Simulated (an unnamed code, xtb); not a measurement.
One start, two levels: CH6Cl2Si2 (intended: SMILES C[Si]([SiH3])(Cl)Cl), every atom displaced at random, sigma 0.45 A.

```xyz
11

C      0.6579    -1.3886     1.3420
Si    -0.1502    -1.1700     0.2668
Si     0.2118     1.1435    -0.4441
Cl    -1.8263     1.1173     2.3719
Cl    -2.7041    -1.1545    -1.3652
H     -0.0968    -2.3604     1.0661
H      1.7530    -1.8146    -0.5979
H      1.4556    -0.4137     1.2825
H     -1.1754     2.6083    -1.1844
H      1.2096     1.5555    -1.9191
H      0.6647     1.8774    -0.8187
```
Charge 0, spin multiplicity 1.

With GFN2-xTB as run in xtb the first stationary point (minimum) lies 40.00 eV below the start; the intended bonds are there; point group C1.

Problem. What does B3LYP (VWN5)-D3(BJ)/def2-TZVP, restricted as run in the unnamed code give from the same start?

Solution. The same connectivity: the first stationary point (minimum) lies 31.25 eV below the start; the intended bonds are there; point group Cs.
Distances (Å): C1–Si2 1.860, C1–H6 1.091, C1–H7 1.092, C1–H8 1.092, Si2–Si3 2.340, Si2–Cl4 2.074, Si2–Cl5 2.074, Si3–H9 1.480, Si3–H10 1.483, Si3–H11 1.483; angles (°): Si2–C1–H6 110.3, Si2–C1–H7 110.2, Si2–C1–H8 110.2, H6–C1–H7 108.6, H6–C1–H8 108.6, H7–C1–H8 108.8, C1–Si2–Si3 115.7, C1–Si2–Cl4 108.4, C1–Si2–Cl5 108.4, Si3–Si2–Cl4 108.0, Si3–Si2–Cl5 108.0, Cl4–Si2–Cl5 108.1, Si2–Si3–H9 109.3, Si2–Si3–H10 109.4 (the first ones only).  Bonds are judged by distance (1.2 times the sum of covalent radii, 1.32 for bridging hydrogen, 1.5 where pieces are held stiffly; atoms across a flat four-ring of two O, N, S or halogen bridges, and doubly bridged s-block atoms, are not joined).
